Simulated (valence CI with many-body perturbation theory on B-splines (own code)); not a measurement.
## Bk³²⁺: key properties

Computed by configuration interaction combined with many-body perturbation theory (CI+MBPT): five valence electrons over a frozen Dirac-Fock core [Kr] 4d10 4f14, radial functions for each j: 9 s, 9 p, 8 d, 6 f, 3 g, 1 h, with the one-electron correlation potential Σ1 (screened to all orders), the two-electron term Σ2, the three-electron term Σ3, Breit, model QED; selected single and double excitations, second order for the rest, scaled by the run's own slope (own B-spline code, finite nucleus).

The last digits are not significant, and no measured levels were compared; by estimate large intervals hold to a few tenths of a per cent, small ones and those within an open d or f shell to about a per cent. The list stops below the first excitations out of the core.

Levels are named by their leading jj configuration (3d3/2^4 stands for four electrons in 3d with j = 3/2), which in mixed levels can hold well under half, so a name can repeat and another be missing.

Rates and lifetimes use the calculated energies. Strong lines usually hold to 10 to 20 %, long lifetimes can be off by a factor of two.

Question: What is the ground level?

Answer: (5s^2 5p1/2^2 5p3/2) J=3/2, composition 48 % 5s²5p³ ²P° + 27 % 5s²5p³ ²D° + 25 % 5s²5p³ ⁴S°, g = 1.352.

Question: What are the static dipole polarisabilities of the lowest levels?

Answer: (5s^2 5p1/2^2 5p3/2) J=3/2 0.104 (tensor 0.0035) bohr³, of which the core gives 0.0203.

Question: How well does LS coupling describe the low levels?

Answer: Among the lowest 10 levels the leading LS term, summed over configurations, holds 61 % on average. For single configurations the figures are 60 % in LS and 97 % in jj coupling. Terms mix most in the J = 5/2 level at 1144400 cm⁻¹, where the leading one holds 33 %.

Question: Among levels below 1688400 cm⁻¹, which E1 lines absorb most strongly from the ground level?

Answer: to (5s 5p1/2^2 5p3/2^2) J=3/2 at 6.755 nm, f = 0.501; to (5s^2 5p1/2^2 5d5/2) J=5/2 at 8.738 nm, f = 0.485; to (5s 5p1/2^2 5p3/2^2) J=5/2 at 7.175 nm, f = 0.227.

Question: What is the ionisation energy?

Answer: 1062.8 eV; NIST lists 1080 ± 50 eV (theoretical).

Question: Name the longest-lived excited levels whose lifetime is computed, and their main decay.

Answer: (5s^2 5p1/2 5p3/2^2) J=5/2 at 794360 cm⁻¹ lives 369 ns, mostly by M1 to (5s^2 5p1/2^2 5p3/2) J=3/2; (5s^2 5p1/2 5p3/2^2) J=1/2 at 832010 cm⁻¹ lives 172 ns, mostly by M1 to (5s^2 5p1/2^2 5p3/2) J=3/2; (5s^2 5p1/2 5p3/2^2) J=3/2 at 765290 cm⁻¹ lives 121 ns, mostly by M1 to (5s^2 5p1/2^2 5p3/2) J=3/2.

Question: Where does the other parity begin?

Answer: At (5s^2 5p1/2^2 5d3/2) J=3/2, 967660 cm⁻¹.

Cost: the calculation behind this needed 1.7 min of wall time on one thread of Arm Neoverse V2. The host was shared with other jobs.
